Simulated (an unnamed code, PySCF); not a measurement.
Ga(H)2(OH)(PH3) (GaH6OP), SMILES P.[OH][GaH2] (of its parts, which are bonded in the computed structure), neutral, multiplicity 1.

Geometry: B3LYP-D3(BJ)/def2-SVP. The structure was generated by enumeration; whether it is a known compound was not checked.

Vertical ionisation energy (IE) and electron affinity (EA) in eV. Rows of orbital energies are one-electron estimates. Where ΔSCF, EOM or ADC give a negative EA the extra electron is unbound and the value depends on the basis.

| level | IE | EA |
|---|---|---|
| −ε(HOMO), −ε(LUMO), CAM-B3LYP/def2-TZVPD (PySCF) | 9.19 | -0.35 |
| −ε(HOMO), −ε(LUMO), PBE/def2-TZVPD (PySCF) | 6.35 | 1.12 |
| ΔSCF, CAM-B3LYP/def2-SVPD (unnamed code), final states of multiplicity 2 and 2 | 10.04 | -1.23 |
| ΔSCF, PBE/def2-SVPD (unnamed code), final states of multiplicity 2 and 2 | 9.42 | -0.97 |

### Question
What vertical singlet–triplet gap does ΔSCF give with CAM-B3LYP/def2-SVPD (unnamed code) and with PBE/def2-SVPD (unnamed code)? (An estimate is asked for; the answer gives what the named calculation found.)

### Answer
6.16 and 5.45 eV (triplet above singlet where positive).
